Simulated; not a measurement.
Gas-phase electronic energies from the program, PBE0-D4/def2-TZVP geometries. CCSD(T)/CBS adds triple-zeta CCSD(T) − MP2 to the extrapolated MP2 energy (def2 sets, frozen cores). This one scheme is used for every species. Functionals use def2-TZVPP. B3LYP here is the variant with VWN-RPA as its local correlation; programs differ in this. HSE06 is defined as in plane-wave codes. For Ge outer-core shells are correlated without core-valence functions, which leaves a few kJ/mol of doubt a bond. Scalar relativity is left out up to krypton.

Consider the formal exchange of groups at a C–C bond: `N#C[CH2][AlH2]` + `[CH3][GeH2][CH3]` → `[CH3][GeH]([CH3])[C]#N` + `[CH3][AlH2]`.

```tsv
level	ΔE (kJ/mol)	difference from CCSD(T)/CBS
LDA (SPW92)	-16.5	24.9
PBE-D4	-26.7	14.7
revPBE-D4	-26.8	14.6
BLYP-D4	-32.5	8.9
r2SCAN-D4	-30.2	11.2
B97M-V	-30.3	11.1
PBE0-D4	-29.1	12.3
B3LYP-D4	-33.7	7.7
r2SCANh-D4	-30.7	10.7
r2SCAN0-D4	-31.3	10.1
HSE06-D4	-29.0	12.4
BHLYP-D4	-36.7	4.7
CAM-B3LYP-D4	-35.6	5.8
ωB97X-V	-37.0	4.4
ωB97M-V	-38.8	2.6
B2PLYP	-38.6	2.8
PBE-QIDH	-35.6	5.8
PBE	-26.5	14.9
BLYP	-32.9	8.5
r2SCAN	-29.9	11.5
PBE0	-28.7	12.7
B3LYP	-33.5	7.9
r2SCANh	-30.4	11.0
r2SCAN0	-30.9	10.5
HSE06	-28.6	12.8
BHLYP	-35.9	5.5
CAM-B3LYP	-35.0	6.4
LC-ωPBE	-34.2	7.2
HF/def2-SVP	-35.2	6.2
MP2/def2-SVP	-34.5	6.9
CCSD/def2-SVP	-33.7	7.7
HF/def2-TZVPP	-42.1	-0.7
MP2/def2-TZVPP	-44.2	-2.8
SCS-MP2/def2-TZVPP	-45.6	-4.2
CCSD/def2-TZVPP	-44.2	-2.8
CCSD(T)/def2-TZVPP	-44.0	-2.6
HF/def2-QZVPP	-41.4	0.0
MP2/def2-QZVPP	-42.4	-1.0
SCS-MP2/def2-QZVPP	-44.1	-2.7
MP2/CBS(def2)	-41.6	-0.2
CCSD(T)/CBS	-41.4	0
```

Largest T1 diagnostic among the species: 0.013.

At CCSD(T), def2-SVP lies +8.3 kJ/mol from the extrapolated value and def2-TZVPP −2.6 kJ/mol. Leaving LDA and LC-ωPBE aside and taking each functional with its dispersion term where it has one, the values spread over 12.1 kJ/mol, from ωB97M-V to PBE-D4. LDA lies +10.0 kJ/mol from PBE without D4. From BLYP to BHLYP (50 % exact exchange), in def2-TZVPP and without D4, ΔE moves by −3.1 kJ/mol.

CCSD(T)/CBS has its own doubt, a few kJ/mol and more with outer-core shells, so smaller differences from it don't rank the levels.

Wall-clock times of runs on species here (7 to 12 atoms): BLYP-D4/def2-TZVPP single point (4 runs), 1.4 to 3.9 s each on 2 to 4 threads; LC-wPBE/def2-TZVPP single point (2 runs), 1.9 to 5 s each on 2 threads; wB97X-V/def2-TZVPP single point (4 runs), 3.4 to 13 s each on 2 to 4 threads; CCSD(T)/def2-QZVPP single point (2 runs), 27 s to 6.2 min each on 2 threads, plus one NVIDIA H100 GPU for one of the runs. The processor was Arm Neoverse V2 (where recorded). Some hosts and some GPUs were shared, and the program was a development build.
